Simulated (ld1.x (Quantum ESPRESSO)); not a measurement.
## Logarithmic derivatives: At, ultrasoft

ld1.x (Quantum ESPRESSO) 7.5 input, shortened:

```
&input
   title='At', zed=85., rel=1, dft='PZ', iswitch=3,
   config='[Xe] 4f14 5d10 6s2 6p3 6d-2'
 /
 &inputp
   pseudotype=3, tm=.true., lloc=-2, rcloc=1.45,
   nlcc=.true., rcore=1.60
 /
5
6S  1  0   2.00   0.00  1.35  1.80  0.0
6S  1  0   0.00  -2.30  1.35  1.80  0.0
6P  2  1   3.00   0.00  1.90  2.00  0.0
6P  2  1   0.00   1.45  1.90  2.00  0.0
6D  3  2  -2.00  -0.10  1.60  2.15  0.0
 &test
   configts(1)='6s2 6p3'
 /
```

The phase is arctan(r·u′/u) with u = r·R(r), unwrapped; energies in Ry, scanned from -5 to 5 Ry. A pole is an energy at which the radial function vanishes at the test radius. The pseudo phase is shifted by a multiple of π to meet the all-electron one at the reference energy, and phase errors are pseudo minus all-electron; the curves can meet again beyond the range given. Levels narrower than the energy grid can be missing from the lists of poles.

Task: For each channel, where are the poles, and over which energies does the pseudopotential scatter like the atom?

Result:

```csv
channel,radius (bohr),reference energy (Ry),"poles, all-electron","poles, pseudo",unbroken range about the reference energy with phases within 0.05 rad,phase error 1 Ry above the reference energy (rad)
s,2.34,-2.76,-1.31,"-1.32, -0.69",below -0.8,-0.000
p,2.34,-1.72,0.90,0.89,below 4.8,-0.001
d,2.34,-0.10,"-4.19, 4.28",1.67,-2.9 to 0.3,-0.165
```

Phases in the p channel:

| E (Ry) | all-electron | pseudo |
| --- | --- | --- |
| -5.00 | 1.294 | 1.292 |
| -4.48 | 1.258 | 1.256 |
| -3.96 | 1.206 | 1.204 |
| -3.44 | 1.123 | 1.121 |
| -2.92 | 0.968 | 0.966 |
| -2.40 | 0.609 | 0.607 |
| -1.88 | -0.250 | -0.251 |
| -1.36 | -0.994 | -0.994 |
| -0.84 | -1.287 | -1.288 |
| -0.32 | -1.423 | -1.424 |
| 0.20 | -1.502 | -1.502 |
| 0.72 | -1.555 | -1.556 |
| 1.24 | -1.597 | -1.597 |
| 1.76 | -1.632 | -1.632 |
| 2.28 | -1.666 | -1.665 |
| 2.80 | -1.700 | -1.697 |
| 3.32 | -1.740 | -1.733 |
| 3.84 | -1.788 | -1.776 |
| 4.36 | -1.856 | -1.832 |
| 4.88 | -1.964 | -1.911 |

The calculation behind this took 4.9 s on one thread (processor not recorded).
